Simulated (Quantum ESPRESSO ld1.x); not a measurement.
All-electron atom: Cf94+ in [He] 2s2. Method: scalar-relativistic Kohn-Sham, revPBE, spin-unpolarised, spherical densities, point nucleus; computed with ld1.x of Quantum ESPRESSO 7.5.

Radial electron density D(r) = 4 pi r^2 rho(r):

r (bohr)   D(r) (e/bohr)
0.0008145          23.91
0.0008894          26.63
0.000979           29.90
0.001069           33.19
0.001177           37.13
0.001295           41.45
0.001415           45.75
0.001557           50.82
0.0017             55.81
0.001872           61.62
0.002044           67.28
0.00225            73.76
0.002457           79.95
0.002704           86.91
0.002977           93.98
0.00325            100.5
0.003578           107.4
0.003907           113.5
0.004301           119.6
0.004696           124.7
0.00517            129.3
0.005645           132.4
0.006214           134.5
0.00684            135.0
0.007469           133.9
0.008222           130.8
0.008978           126.3
0.009883           119.6
0.01079            111.9
0.01188            102.1
0.01297            92.37
0.01428            81.29
0.01572            70.42
0.01716            61.20
0.01889            52.54
0.02063            46.31
0.02271            41.66
0.0248             39.41
0.0273             38.93
0.02981            39.86
0.03281            41.68
0.03612            43.48
0.03944            44.40
0.04341            43.98
0.04741            41.97
0.05218            38.00
0.05699            33.03
0.06273            26.73
0.0685             20.78
0.0754             14.74
0.083              9.676
0.09063            6.113
0.09976            3.394
0.1089             1.815
0.1199            0.8266
0.1309            0.3626
0.1441            0.1305
0.1574           0.04523
0.1733           0.01229

D(r) has 2 maxima, at r = 0.00668, 0.0404 bohr, and minima at 0.0266 bohr, inside which lie 2.08 electrons.

The run behind this took 0.61 s on one thread of Intel Xeon at 2.6 GHz. The host was shared with other jobs, which can slow a run.
